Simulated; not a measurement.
Input:

Input:
```yaml
crystal:
  periodic: [false, false, false]
  atoms:
    - {symbol: C, position_ang: [1.59719030, 0.19850803, 0.10445867]}
    - {symbol: C, position_ang: [0.46338925, -0.77883048, -0.19216156]}
    - {symbol: C, position_ang: [-0.87644889, -0.31779276, 0.33616147]}
    - {symbol: F, position_ang: [-1.25734084, 0.87869393, -0.28533279]}
    - {symbol: H, position_ang: [1.39387359, 1.17385583, -0.33824818]}
    - {symbol: H, position_ang: [1.72301410, 0.33829457, 1.18087625]}
    - {symbol: H, position_ang: [2.54353264, -0.16490323, -0.29846995]}
    - {symbol: H, position_ang: [0.37565548, -0.94347248, -1.26960819]}
    - {symbol: H, position_ang: [0.67488599, -1.75442217, 0.25804690]}
    - {symbol: H, position_ang: [-0.83724573, -0.12031814, 1.41107334]}
    - {symbol: H, position_ang: [-1.66243247, -1.04858841, 0.13357339]}
basis:
  gaussian:
    orbitals: def2-TZVPD
hamiltonian:
  xc: {name: wB97X}
total_charge: -1
magnetization: {spin_polarized: true, initial_magnetization: 1}
```

Question: Which total energy does the run end on?

Answer: -218.34281 Eh (wB97X/def2-TZVPD). The basis has 214 functions.

This state (charge -1, doublet) is run at the B3LYP-D3(BJ)/def2-TZVP geometry of neutral 1-fluoropropane (charge 0, multiplicity 1). This saturated molecule has no bound valence anion: the extra electron is held by the finite basis, so the energy depends on the diffuse functions and is not that of a stable anion.
